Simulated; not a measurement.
Values are calculated unless marked as measured or tabulated.
Lv I, 116 electrons, occupied as [Rn] 5f14 6d10 7p4 7d2 (a chosen configuration; the ground configuration is not known). Code: a radial shooting solver on a logarithmic mesh with Libxc functionals. Model: scalar-relativistic Kohn-Sham, XLYP, spin-polarised, spherical densities, finite nucleus; open shells are filled with parallel spins first (spin-orbit coupling, left out, can overturn this in heavy ions); Fermi nuclear charge, rms radius 6.12 fm (estimated from 0.836 A^(1/3) + 0.57 fm).

X-ray form factor f0, the Fourier transform of the density (f0(0) = 116):

sin(theta)/lambda (1/angstrom),f0 (electrons)
0.05,113.702
0.1,109.147
0.15,104.080
0.2,98.880
0.25,93.752
0.3,88.802
0.4,79.641
0.5,71.676
0.6,64.949
0.8,54.457
1,46.621
1.25,39.339
1.5,34.013
2,26.278

Time and hardware: the run behind this took 0.3 s of wall time on one thread (processor not recorded).
